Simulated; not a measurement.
BClHInO. Charge 0, multiplicity 1. In takes the def2 core potential. The bonds changed during the relaxation, so this is another structure than the one it started from.

```
atom   x (Å)   y (Å)   z (Å)
 Cl1  -1.660   0.053   0.216
 In2   0.724   0.652   2.098
  B3  -0.013  -0.192  -0.623
  O4   1.061   0.031   0.071
  H5  -0.111  -0.543  -1.762
```

Problem. List the harmonic frequencies (cm⁻¹, unscaled) at PBE0-D4/def2-TZVP. (Estimate.)

Solution. The calculation gave: 86, 145, 349, 437, 656, 839, 1057, 1453, 2639.

Problem. Is this a minimum?

Solution. Yes, all 9 modes are real.

Problem. Give the ideal-gas thermochemistry at 298.15 K and 1 bar (rigid rotor, harmonic oscillator; point group Cs, symmetry number 1).

Solution. Zero-point energy 45.8 kJ/mol; H(298) − E = 61.7 kJ/mol; entropy 326.3 J/(mol·K), of which translation 173.5, rotation 114.6, vibration 38.2; G(298) − E = -35.5 kJ/mol. Modes under 100 cm⁻¹ are hindered rotations or soft bends, so the harmonic entropy is rough.

Problem. And at 400, 500, 600, 800 and 1000 K?

Solution. 
```csv
T (K),H − E (kJ/mol),S (J/mol/K),G − E (kJ/mol)
400,69.2,347.9,-69.9
500,77.3,365.8,-105.6
600,85.7,381.2,-143.0
800,103.8,407.1,-221.9
1000,122.7,428.2,-305.5
```

Wall-clock times of runs on this molecule (5 atoms): PBE0-D4/def2-TZVP relaxation, 30 s; PBE0-D4/def2-TZVP vibrational analysis, 83 s. They ran on 2 threads of Arm Neoverse V1. The hosts were shared, and the program was a development build.
